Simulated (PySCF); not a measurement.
C5H6O2.
SMILES with atom numbers: `[OH:1][CH2:2][c:3]1[cH:4][cH:5][cH:6][o:7]1` (hydrogens: H8 on O1; H9, H10 on C2; H11 on C4; H12 on C5; H13 on C6)

Computed geometry: GFN2-xTB, gas phase.

(1) What internal coordinates does the optimisation give?

## Answers

(1) 
```csv
bond,length (Å),order
O1–C2,1.410,single
C2–C3,1.496,single
C3–C4,1.363,aromatic
C4–C5,1.417,aromatic
C5–C6,1.358,aromatic
C6–O7,1.344,aromatic
C3–O7,1.354,aromatic
O1–H8,0.964,single
C2–H9,1.102,single
C2–H10,1.091,single
C4–H11,1.070,single
C5–H12,1.070,single
C6–H13,1.072,single
```

Orders are formal, as drawn. A selection of angles:
```csv
angle,degrees
C2–O1–H8,108.3
O1–C2–C3,112.7
O1–C2–H9,110.1
O1–C2–H10,106.2
C3–C2–H9,109.4
H9–C2–H10,108.9
C2–C3–C4,132.3
C2–C3–O7,117.8
C4–C3–O7,109.9
C3–C4–C5,106.3
C3–C4–H11,126.8
C5–C4–H11,126.9
C4–C5–C6,105.9
C4–C5–H12,127.0
C6–C5–H12,127.1
C5–C6–O7,110.7
C5–C6–H13,132.2
O7–C6–H13,117.1
C3–O7–C6,107.2
```

Torsions: O1–C2–C3–C4 -114° (anticlinal); H8–O1–C2–C3 -55° (synclinal). The mirror-image conformer, all signs reversed, is as good.

The C–O distances run from 1.344 Å (C6–O7, aromatic) to 1.410 Å (O1–C2, drawn single), a spread of 0.066 Å. The 4 C–C bonds span 1.358 Å (C5–C6, aromatic) to 1.496 Å (C2–C3, drawn single), a spread of 0.138 Å. Of the pairs four or more bonds apart, O7···H8 is among the closest relative to their van der Waals radii: 2.65 Å, 98 % of the sum of Bondi's values. O7 (furan-type oxygen) is bent (angle 107.2°). The 5-membered ring C3–C4–C5–C6–O7 has internal angles of 105.9° to 110.7°; it is planar, 0.00 Å rms from its mean plane, widest ring torsion 0°.

Point group: C1 (no symmetry element, even within 0.4 Å). GFN2-xTB frequencies: not computed here. The numbers are those of one conformer (H–O1–C2–C3 -55°, O1–C2–C3–C4 -114°).

Time and hardware: the PBE0/pcSseg-1 NMR shielding run behind this (13 atoms in its input) took 11 s of wall time on one thread (processor not recorded).
